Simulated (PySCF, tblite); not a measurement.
Parent: `[CH3:1][c:2]1[cH:3][n:4][n:5]([CH3:6])[c:7]1[CH3:8]`, C6H10N2.

The geometries are computed with GFN2-xTB (gas phase). One conformer each, not checked by frequencies here.

| coordinate of the parent | value |
| --- | --- |
| C1–C2 | 1.490 Å |
| C2–C3 | 1.403 Å |
| C3–N4 | 1.320 Å |
| N4–N5 | 1.331 Å |
| N5–C6 | 1.432 Å |
| N5–C7 | 1.355 Å |
| C7–C8 | 1.485 Å |
| C2–C7 | 1.385 Å |
| C1–C2–C3 | 127.7° |
| C1–C2–C7 | 128.0° |
| C3–C2–C7 | 104.2° |
| C2–C3–N4 | 111.3° |
| C3–N4–N5 | 105.9° |
| N4–N5–C6 | 120.6° |
| N4–N5–C7 | 112.0° |
| C6–N5–C7 | 127.4° |
| N5–C7–C8 | 122.4° |
| C2–C7–N5 | 106.5° |
| C2–C7–C8 | 131.1° |

Task: How does the shared frame change in `[CH:1]#[C:2][CH2:3][n:4]1[n:5][cH:6][c:7]([CH3:8])[c:9]1[CH3:10]` with C2–C3–N4–N5 -110°, C8H10N2? Atoms pair as C1 = C8, C2 = C7, C3 = C6, N4 = N5, N5 = N4, C6 = C3, C7 = C9, C8 = C10 (parent first).

Result: 
| parent | relative | value in the relative | change |
| --- | --- | --- | --- |
| C1–C2 | C8–C7 | 1.490 Å | 0.000 |
| C2–C3 | C7–C6 | 1.403 Å | 0.000 |
| C3–N4 | C6–N5 | 1.319 Å | -0.001 |
| N4–N5 | N5–N4 | 1.331 Å | 0.000 |
| N5–C6 | N4–C3 | 1.440 Å | +0.008 |
| N5–C7 | N4–C9 | 1.355 Å | 0.000 |
| C7–C8 | C9–C10 | 1.485 Å | 0.000 |
| C2–C7 | C7–C9 | 1.384 Å | -0.001 |
| C1–C2–C3 | C8–C7–C6 | 127.9° | +0.2 |
| C1–C2–C7 | C8–C7–C9 | 127.8° | -0.2 |
| C3–C2–C7 | C6–C7–C9 | 104.3° | +0.1 |
| C2–C3–N4 | C7–C6–N5 | 111.3° | 0.0 |
| C3–N4–N5 | C6–N5–N4 | 105.8° | -0.1 |
| N4–N5–C6 | N5–N4–C3 | 120.2° | -0.4 |
| N4–N5–C7 | N5–N4–C9 | 112.2° | +0.2 |
| C6–N5–C7 | C3–N4–C9 | 127.5° | +0.1 |
| N5–C7–C8 | N4–C9–C10 | 122.5° | +0.1 |
| C2–C7–N5 | C7–C9–N4 | 106.3° | -0.2 |
| C2–C7–C8 | C7–C9–C10 | 131.2° | +0.1 |

Of the parent's bonds, N5–C6 changes most (+0.008 Å). Bonds of the relative outside the shared frame: C1≡C2 1.196, C2–C3 1.454 Å. Point group Cs → C1.

Task: How does the shared frame change in `[CH2:1]=[CH:2][CH2:3][n:4]1[n:5][cH:6][c:7]([CH3:8])[c:9]1[CH3:10]` with C1–C2–C3–N4 128°, C2–C3–N4–N5 104°, C8H12N2? Atoms pair as C1 = C8, C2 = C7, C3 = C6, N4 = N5, N5 = N4, C6 = C3, C7 = C9, C8 = C10 (parent first).

Result: 
| parent | relative | value in the relative | change |
| --- | --- | --- | --- |
| C1–C2 | C8–C7 | 1.490 Å | 0.000 |
| C2–C3 | C7–C6 | 1.403 Å | 0.000 |
| C3–N4 | C6–N5 | 1.319 Å | -0.001 |
| N4–N5 | N5–N4 | 1.331 Å | 0.000 |
| N5–C6 | N4–C3 | 1.439 Å | +0.007 |
| N5–C7 | N4–C9 | 1.355 Å | 0.000 |
| C7–C8 | C9–C10 | 1.485 Å | 0.000 |
| C2–C7 | C7–C9 | 1.385 Å | 0.000 |
| C1–C2–C3 | C8–C7–C6 | 127.9° | +0.2 |
| C1–C2–C7 | C8–C7–C9 | 127.8° | -0.2 |
| C3–C2–C7 | C6–C7–C9 | 104.3° | +0.1 |
| C2–C3–N4 | C7–C6–N5 | 111.3° | 0.0 |
| C3–N4–N5 | C6–N5–N4 | 105.9° | 0.0 |
| N4–N5–C6 | N5–N4–C3 | 120.4° | -0.2 |
| N4–N5–C7 | N5–N4–C9 | 112.0° | 0.0 |
| C6–N5–C7 | C3–N4–C9 | 127.5° | +0.1 |
| N5–C7–C8 | N4–C9–C10 | 122.7° | +0.3 |
| C2–C7–N5 | C7–C9–N4 | 106.4° | -0.1 |
| C2–C7–C8 | C7–C9–C10 | 130.9° | -0.2 |

Of the parent's bonds, N5–C6 changes most (+0.007 Å). Bonds of the relative outside the shared frame: C1=C2 1.319, C2–C3 1.502 Å. Point group Cs → C1.

Task: How does the shared frame change in `[CH3:1][O:2][c:3]1[c:4]([CH3:5])[cH:6][n:7][n:8]1[CH3:9]` with C1–O2–C3–C4 -6°, C6H10N2O? Atoms pair as C1 = C5, C2 = C4, C3 = C6, N4 = N7, N5 = N8, C6 = C9, C7 = C3 (parent first).

Result: 
| parent | relative | value in the relative | change |
| --- | --- | --- | --- |
| C1–C2 | C5–C4 | 1.495 Å | +0.005 |
| C2–C3 | C4–C6 | 1.406 Å | +0.003 |
| C3–N4 | C6–N7 | 1.316 Å | -0.004 |
| N4–N5 | N7–N8 | 1.334 Å | +0.003 |
| N5–C6 | N8–C9 | 1.434 Å | +0.002 |
| N5–C7 | N8–C3 | 1.354 Å | -0.001 |
| C2–C7 | C4–C3 | 1.387 Å | +0.002 |
| C1–C2–C3 | C5–C4–C6 | 125.0° | -2.7 |
| C1–C2–C7 | C5–C4–C3 | 131.7° | +3.7 |
| C3–C2–C7 | C6–C4–C3 | 103.2° | -1.0 |
| C2–C3–N4 | C4–C6–N7 | 112.2° | +0.9 |
| C3–N4–N5 | C6–N7–N8 | 105.7° | -0.2 |
| N4–N5–C6 | N7–N8–C9 | 121.6° | +1.0 |
| N4–N5–C7 | N7–N8–C3 | 111.6° | -0.4 |
| C6–N5–C7 | C9–N8–C3 | 126.8° | -0.6 |
| C2–C7–N5 | C4–C3–N8 | 107.3° | +0.8 |

Of the parent's bonds, C1–C2 and C3–N4 change most and about equally (-0.004 to +0.005 Å). Bonds of the relative outside the shared frame: C1–O2 1.409, O2–C3 1.360 Å.
